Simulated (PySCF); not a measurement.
Caution: the highest occupied level lies above zero, a sign of self-interaction error and of too few diffuse functions. This singlet lies 0.78 eV below the relaxed triplet at the level frozen-core CCSD(T)/aug-cc-pVTZ.

Cartesian coordinates (Å):
SMILES: [BH-]B
```xyz
5

B      0.9275    -0.0929    -0.0246
B     -0.5895     0.0587     0.0160
H      2.1179    -0.2115    -0.0566
H     -1.1217     1.1430     0.1734
H     -1.3342    -0.8972    -0.1082
```
Charge -1, spin multiplicity 1.

Predict the total energy and HOMO from PBE0-D3(BJ)/def2-TZVPD in PySCF 2.14.0.


```json
{
  "total_energy": "-51.3638 Ha",
  "HOMO": "0.88 eV"
}
```
